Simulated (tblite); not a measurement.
Species: C4H11SSi (doublet state).
Numbering: `[CH3:1][SiH2:2][CH2:3][CH:4][CH2:5][SH:6]` (hydrogens: H7, H8, H9 on C1; H10, H11 on Si2; H12, H13 on C3; H14 on C4; H15, H16 on C5; H17 on S6)

Structure optimised with GFN2-xTB, isolated species. This method treats the open shell by occupation alone, without spin polarisation.

Task: List the bond lengths, angles and torsions at this level.

Result: 
```
               bond  length (bohr)   order
             C1–Si2          3.589  single
             Si2–C3          3.685  single
              C3–C4          2.753  single
              C4–C5          2.701  single
              C5–S6          3.697  single
C1–H7, C1–H8, C1–H9          2.052  single
   Si2–H10, Si2–H11          2.767  single
     C3–H12, C3–H13          2.060  single
             C4–H14          2.041  single
     C5–H15, C5–H16          2.052  single
             S6–H17          2.511  single
```

Bonds in one row agree within 0.02 bohr and their mean is given. Orders are formal, as drawn. A selection of angles:
```
      angle  degrees
  Si2–C1–H7    111.9
  Si2–C1–H9    110.5
   H7–C1–H8    107.6
  C1–Si2–C3    106.7
 C1–Si2–H10    110.4
 C3–Si2–H10    108.0
 C3–Si2–H11    109.4
H10–Si2–H11    111.8
  Si2–C3–C4    111.9
 Si2–C3–H12    107.1
  C4–C3–H12    111.0
 H12–C3–H13    108.8
   C3–C4–C5    122.5
  C3–C4–H14    117.7
  C5–C4–H14    117.9
   C4–C5–S6    111.6
  C4–C5–H15    114.9
  C4–C5–H16    114.3
  S6–C5–H15    102.1
 H15–C5–H16    111.6
  C5–S6–H17     94.6
```

Dihedral angles: C1–Si2–C3–C4 164° (antiperiplanar); Si2–C3–C4–C5 81° (synclinal); C3–C4–C5–S6 -85° (synclinal); H17–S6–C5–C4 -61° (synclinal). The mirror-image conformer, all signs reversed, is as good.

C4 (carbon bonded to 2 C and H) is almost planar (angles 122.5°, 117.9° and 117.7°, sum 358.1°, 0.11 Å off the plane of its three neighbours). Si2 (silicon bonded to 2 C and 2 H) is tetrahedral (angles from 106.7° to 111.8°). The 2 C–C bonds span 1.429 Å (C4–C5, drawn single) to 1.457 Å (C3–C4, drawn single), a spread of 0.028 Å. The 2 C–Si bonds span 1.899 Å (C1–Si2, drawn single) to 1.950 Å (Si2–C3, drawn single), a spread of 0.051 Å. Of the pairs four or more bonds apart, Si2···S6 is among the closest relative to their van der Waals radii: 3.59 Å, 92 % of the sum of Bondi's values.

Point group: C1 (no symmetry element, even within 0.4 Å). Its GFN2-xTB frequencies are all real (lowest 38 cm⁻¹). Torsions: C1–Si2–C3–C4 164°, Si2–C3–C4–C5 81°, C3–C4–C5–S6 -85°, C4–C5–S6–H -61°. 3 starts were optimised and ended at 0.00, 0.60 and 1.26 kcal/mol (GFN2-xTB); the lowest of these is shown.

The numbers are calculated, not measured.

Wall time of the runs with 17 atoms in the input: GFN2-xTB harmonic vibrations run, 0.61 s; GFN2-xTB geometry optimisation, 1.3 s. They ran on one thread of Arm Neoverse V1. The times give a sense of scale, and aren't a controlled comparison. The hosts were shared, so the times are rough.
